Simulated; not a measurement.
Reactions of CH$_{7}$FSi$_{2}$, SMILES `FC[SiH2][SiH3]`.

Calculated with an electronic-structure code (gas phase, PBE0-D4/def2-TZVP geometries, no zero-point term in ΔE). CCSD(T)/CBS adds triple-zeta CCSD(T) − MP2 to the extrapolated MP2 energy (def2 sets, frozen cores). This one scheme is used for every species. Functionals use def2-TZVPP. def2 core potentials past Kr. For Ge, I outer-core shells are correlated without core-valence functions, which leaves a few kJ/mol of doubt a bond. Scalar relativity is left out up to krypton. One conformer a species, not always the lowest.

```csv
reaction,r2SCAN-D4 (kJ/mol),PBE0-D4 (kJ/mol)
`FC[SiH2][SiH3]` + HI → `FC[SiH2]I` + SiH₄,-82,-78
`FC[SiH2][SiH3]` + CH₃OH → `C[SiH]([SiH3])CF` + H₂O,-100,-99
`FC[SiH2][SiH3]` + `N[SiH3]` → `FCN[SiH3]` + `[SiH3][SiH3]`,6,6
`FC[SiH2][SiH3]` + `N[Si](N)(F)Cl` → `FC[SiH]([SiH3])Cl` + `N[SiH](N)F`,18,17
`FC[SiH2][SiH3]` + `F[SiH]([SiH3])O[SiH3]` → `FC[SiH2]O[SiH3]` + `F[SiH]([SiH3])[SiH3]`,19,19
`FC[SiH2][SiH3]` + `C=C(N)O` → `N[SiH2]CF` + `C=C(O)[SiH3]`,-49,-41
`FC[SiH2][SiH3]` + `FC[NH][AlH2]` → `FCN[SiH2][SiH3]` + `F[CH2][AlH2]`,62,60
`FC[SiH2][SiH3]` + `[NH2][GeH3]` → `[SiH3][SiH2][NH][GeH3]` + `CF`,-69,-68
`FC[SiH2][SiH3]` + H–F → `FC[SiH2]F` + SiH₄,-129,-113
`FC[SiH2][SiH3]` + `C=S` → `[SiH3][SiH2]CC=S` + H–F,-105,-110
```

(1) Give the CCSD(T)/CBS values in the same order. (An estimate is asked.)

Largest T1 diagnostic: 0.016, for `C=S`.

Results:

(1) Computed: -88, -104, 9, 13, 19, -66, 61, -75, -128, -109 kJ/mol.

Wall times of runs on species here (2 to 14 atoms): PBE0-D4/def2-TZVPP single point (29 runs), 0.15 to 6.5 s each; r2SCAN-D4/def2-TZVPP single point (29 runs), 0.45 to 9 s each; PBE0-D4/def2-TZVP vibrational analysis (22 runs), 0.8 s to 3.5 min each; CCSD(T)/def2-TZVPP single point (29 runs), 0.25 s to 6 min each. They ran on 2 to 4 threads of various AMD EPYC, Arm Neoverse and Intel Xeon processors (where recorded). Some hosts were shared, so the times are rough. The program was a development build.
